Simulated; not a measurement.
Input (RI-MP2/def2-QZVPPD):
A basis named .json is the Basis Set Exchange file of that set.

Input:
```yaml
crystal:
  periodic: [false, false, false]
  atoms:
    - {symbol: Zn, position_ang: [-0.00000000, -0.00000000, -0.04961585]}
    - {symbol: H, position_ang: [0.00000000, 0.00000000, 1.48847542]}
basis:
  gaussian:
    orbitals: def2-QZVPPD.json
    fitting: {mean_field: def2-universal-jkfit, correlation: def2-QZVPPD-RIFIT.json}
magnetization: {spin_polarized: true, initial_magnetization: 1}
correlation: {method: mp2, electrons: outside_noble_gas}
```

End of the output:

```
integrals: 0.05 GiB planned
282 factors; integrals over basis functions are off by at most 2.5e0 eV
381 factors; integrals over basis functions are off by at most 6.6e-1 eV
mean field: 0.24 GiB planned
mean field evaluation 1: about -48391.5307 eV, gradient 6.6e0 eV
mean field evaluation 2: about -48391.9517 eV, gradient 3.9e0 eV
mean field evaluation 4: about -48392.0963 eV, gradient 7.8e-1 eV
mean field evaluation 8: about -48392.1180 eV, gradient 1.7e-6 eV
mean field -48392.11802090 eV, -1778.3775359124 hartree, gradient 1.7e-6 eV, S^2 0.761797; 0 other end points of the search recorded, 0 dependent functions left out
9 core orbitals not correlated
reference -48392.11802090 eV, -1778.3775359124 hartree; 7, 6 occupied and 117, 118 virtual orbitals, 381 factors
second order -14.38485289 eV of doubles, -0.00000000 eV of singles
Total energy: -48406.50287379 eV, -1778.9061695056 hartree
```

This state (charge 0, doublet) is run at the relaxed geometry of the species with charge 1 and multiplicity 1.
